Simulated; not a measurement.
The same group exchange along the group O, S, Te.

Isolated molecules relaxed with PBE0-D4/def2-TZVP; ΔE leaves out vibrations. CCSD(T)/CBS is the MP2 limit (def2-TZVPP, def2-QZVPP) plus CCSD(T) − MP2 in def2-TZVPP, frozen cores. Elements past krypton have def2 core potentials. For Sb, Te outer-core shells are correlated without core-valence functions, which leaves a few kJ/mol of doubt a bond. Each species was taken in one conformer, which may not be the lowest.

**Question.** Order these by ΔE at CCSD(T)/CBS, lowest first. (Estimate.)
A. `[SH][SbH2]` + `C=NC` → `C=NCS` + `[SbH3]`
B. `[OH][SbH2]` + `C=NC` → `C=NCO` + `[SbH3]`
C. `[SbH2][TeH]` + `C=NC` → `C=NC[TeH]` + `[SbH3]`

**Answer.** B (+15.9 kcal/mol), A (+22.8 kcal/mol), C (+26.8 kcal/mol).

Largest T1 diagnostic: 0.014, for `[OH][SbH2]`.

Wall-clock times of runs on species here: PBE0-D4/def2-TZVP vibrational analysis (7 runs), 3.5 s to 1.7 min each. They ran on 2 threads of Arm Neoverse V1 or Arm Neoverse V2 (where recorded). Some shared hosts; development build.
